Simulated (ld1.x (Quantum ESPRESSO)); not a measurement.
Building the ultrasoft potential for Tb (revPBE, scalar-relativistic).

```json
{
 "Element": "terbium",
 "Generator": "ld1.x (Quantum ESPRESSO) 7.5",
 "Type": "ultrasoft",
 "Functional": "revPBE",
 "Relativity": "scalar-relativistic",
 "Frozen core": "[Xe]",
 "Valence charge": "11",
 "Reference configuration": "4f9 5d0 6s0.5 6p0 (charge +1.5)",
 "Partial waves": "6s (bound): rcut 1.85, rcutus 2.50 bohr; 6s channel at 0.95 Ry: rcut 1.85, rcutus 2.50 bohr; 6p (bound, empty): rcut 3.70, rcutus 4.30 bohr; 6p channel at 3.15 Ry: rcut 3.70, rcutus 4.30 bohr; 5d (bound, empty): rcut 3.25, rcutus 3.85 bohr; 5d channel at 0.05 Ry: rcut 3.25, rcutus 3.85 bohr; 4f (bound): rcut 0.85, rcutus 1.05 bohr; 4f channel at 0.05 Ry: rcut 0.85, rcutus 1.05 bohr",
 "Local potential": "all-electron potential smoothed inside 1.05 bohr (lloc = -1)",
 "Core correction": "Bessel-smoothed model core, default radius (core density twice the valence density)",
 "Augmentation charge": "built from norm-conserving waves at rcut, not smoothed further"
}
```

All-electron outer shells of the reference configuration (revPBE, scalar-relativistic, ld1.x):

```csv
shell,level (eV),outermost node (bohr),outermost maximum (bohr)
5s,-57.49,0.64,1.18
5p,-34.80,0.69,1.35
4f,-12.91,–,0.56
6s,-11.35,1.59,3.20
5d,-10.06,0.78,1.97
6p,-7.69,1.91,4.06
```

Q: Does the generator finish with these settings?

A: No. ld1.x (Quantum ESPRESSO) 7.5 stopped with "compute_chi: n is too large": near the origin the numerical χ = (ε − T − V_loc)φ did not join its small-r series within 0.05 bohr.

Timing: the calculation behind this lasted 0.19 s of wall time on one thread (processor not recorded).
